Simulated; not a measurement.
One start relaxed at several levels (unnamed code in def2-TZVP; the program runs unrestricted): [isotetrasilane]+, multiplicity 2.

```xyz
14

Si     0.0226     2.1056    -0.7361
Si     0.0498     0.1802     0.5373
Si     1.9255    -1.1498     0.0849
Si    -1.9431    -1.0291     0.4139
H      1.2039     2.9253    -0.6421
H     -0.1498     1.7746    -2.1740
H     -1.1378     3.0077    -0.4489
H      0.1944     0.6508     1.9575
H      3.1762    -0.4463     0.2328
H      1.8870    -1.6142    -1.3154
H      2.0174    -2.3424     0.9325
H     -1.9641    -2.2324     1.2514
H     -3.1235    -0.2853     0.8252
H     -2.1585    -1.5447    -0.9190
```
Charge +1, spin multiplicity 2.

Bonds are judged by distance (1.2 times the sum of covalent radii, 1.32 for bridging hydrogen, 1.5 where pieces are held stiffly; atoms across a flat four-ring of two O, N, S or halogen bridges, and doubly bridged s-block atoms, are not joined).

The multiplicity alone is fixed; the levels may sit in different spatial states.

```
level         first stationary point  lowering from it (kcal/mol)  final structure  point group  Si–Si bonds (Å)  Si–H bonds (Å)  lowest mode (cm⁻¹)  rough cost (core-s, shared machine)
------------  ----------------------  ---------------------------  ---------------  -----------  ---------------  --------------  ------------------  -----------------------------------
PBE                          minimum                          0.0       same bonds           C1   2.359 to 2.455  1.485 to 1.501                  60                                 1000
r2SCAN                       minimum                          0.0       same bonds           C1   2.350 to 2.448  1.474 to 1.489                  56                                 2000
B3LYP (VWN5)                 minimum                          0.0       same bonds           C1   2.368 to 2.480  1.471 to 1.484                  62                                 2000
PBE0                         minimum                          0.0       same bonds           C1   2.353 to 2.451  1.476 to 1.489                  61                                 2000
```

No other multiplicity that converged ends lower.
PBE, B3LYP (VWN5): At the end point <S²> = 0.75.
r2SCAN, PBE0: At the end point <S²> = 0.76.
